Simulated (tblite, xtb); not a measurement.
C4F5, charge +1, singlet, at a GFN2-xTB geometry (a state made from the parent by changing its charge). Base run: GFN1-xTB in xtb 6.7.1.

The xtb input:
```
$ xtb mol.xyz --gfn 1 --chrg 1 --json

# file mol.xyz
9

F      3.08265811    -0.16194009     0.71814733
C      2.27790735    -0.21138593    -0.24955280
F      2.81326654    -0.39316173    -1.37513859
C      0.90833619    -0.07520646    -0.08864941
C     -0.29348677     0.04953460     0.05394729
C     -1.78196693     0.17293999     0.20454533
F     -2.09684857     0.46816293     1.44735152
F     -2.21882379     1.11924697    -0.60657563
F     -2.32077882    -0.98956287    -0.13064493
```

Programs used: tblite, xtb; a row that names a program was run with it.

The base run was repeated with changes; each row names its change, and settings that it needs were set with it.

```tsv
change	ΔE vs base (mEh)	HOMO-LUMO gap (eV)	G_solv (kcal/mol)	SCF cycles
base	0.000	2.33	-	11
acc = 30	0.000	2.33	-	10
etemp = 1000	0.000	2.33	-	11
program = tblite; method = gfn1; option = (--alpb, water)	-72.733	-	-	-
alpb = water	-72.641	2.77	-46.24	12
gbsa = thf	-88.485	2.83	-56.40	12
program = tblite; method = gfn1; option = (--guess, eeq)	0.000	-	-	-
etemp = 10000	-41.554	3.56	-	10
gbsa = acetonitrile	-99.252	2.97	-63.75	12
program = tblite; method = gfn1; option = --spin-polarized	0.000	-	-	-
```

ALPB and GBSA are two models with their own fitted parameters for each solvent, which aren't always the measured dielectric constant.
